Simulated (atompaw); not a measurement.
## Building the PAW (atompaw) potential for cobalt (Co) (PBEsol, scalar-relativistic).

```json
{
 "Element": "cobalt (Co)",
 "Generator": "atompaw 4.2.0.5",
 "Type": "PAW",
 "Functional": "PBEsol",
 "Relativity": "scalar-relativistic",
 "Frozen core": "[Ne]",
 "Valence charge": "17",
 "Reference configuration": "3s2 3p6 3d7 4s2 4p0",
 "Partial waves": "3s (bound): rc 0.95 bohr; 4s (bound): rc 1.25 bohr; 3p (bound): rc 0.95 bohr; 4p (bound, empty): rc 1.40 bohr; 3d (bound): rc 1.40 bohr; 3d channel at 2.7 Ry: rc 1.40 bohr",
 "Local potential": "vpsmatchnc scheme with l = 3 at 0 Ry, radius 0.95 bohr",
 "Core correction": "smooth core density matched at 0.75 bohr",
 "Augmentation charge": "sinc compensation charge, radius 1.35 bohr; PAW radius 1.40 bohr; waves and projectors: custom rrkj vanderbiltortho"
}
```

**Question.** Does the generator finish with these settings?

**Answer.** No. atompaw 4.2.0.5 stopped with "atompaw: The overlap operator has at least one negative eigenvalue!": the overlap operator built from these waves and projectors is not positive definite.

Run time: the atompaw run behind this lasted 4.8 s of wall time on one thread (processor not recorded).
